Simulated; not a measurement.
Stepwise reaction of `C[O][Mo](=[O])(=[O])[O]C` with hydrogen fluoride, as a gas-phase model of exchange steps in deposition or etching. ΔE in kJ/mol; ΔG adds harmonic PBE0-D4 terms to CCSD(T)/CBS, at 1 bar.

Program: an electronic-structure code. Geometries: PBE0-D4/def2-TZVP. ΔE: electronic, gas phase. CCSD(T)/CBS adds triple-zeta CCSD(T) − MP2 to the extrapolated MP2 energy (def2 sets, frozen cores). This one scheme is used for every species. DFT in def2-TZVPP. B3LYP here is the variant with VWN-RPA as its local correlation; programs differ in this. Elements past krypton have def2 core potentials. For Mo outer-core shells are correlated without core-valence functions, which leaves a few kJ/mol of doubt a bond. Each species was taken in one conformer, which may not be the lowest.

| step | reaction | PBE-D4 | B3LYP-D4 | ωB97M-V | CCSD(T)/CBS | ΔG(500 K) |
| --- | --- | --- | --- | --- | --- | --- |
| 1 | `C[O][Mo](=[O])(=[O])[O]C` + H–F → `C[O][Mo](=[O])(=[O])[F]` + CH₃OH | -19.2 | -16.8 | -22.8 | -11.3 | -14.4 |
| 2 | `C[O][Mo](=[O])(=[O])[F]` + H–F → `[O]=[Mo](=[O])([F])[F]` + CH₃OH | -8.6 | -4.9 | -12.0 | -0.1 | 1.9 |

(1) By hand: ΔE of the 2 steps together at CCSD(T)/CBS.

Results:

(1) (-11.3) + (-0.1) = -11.4 kJ/mol, or -5.7 kJ/mol a step.

In ΔE each step is higher than the one before. ΔG lies between -14.4 and 1.9 kJ/mol a step. PBE-D4 differs from CCSD(T)/CBS by -8.5 to -7.9 kJ/mol a step. Isolated molecules leave out the surface, adducts and barriers. Largest T1 diagnostic: 0.025.

Wall-clock times of runs on species here (2 to 13 atoms): PBE-D4/def2-TZVPP single point (5 runs), 0.2 to 7.5 s each on 2 to 4 threads, plus one NVIDIA H100 GPU for one of the runs; PBE0-D4/def2-TZVP vibrational analysis (5 runs), 1.2 s to 2.7 min each on 2 to 4 threads, plus one NVIDIA H100 GPU for one of the runs. They ran on AMD EPYC 7R13 or Arm Neoverse V1 (where recorded). Some hosts and some GPUs were shared, so the times are rough. The program was a development build.
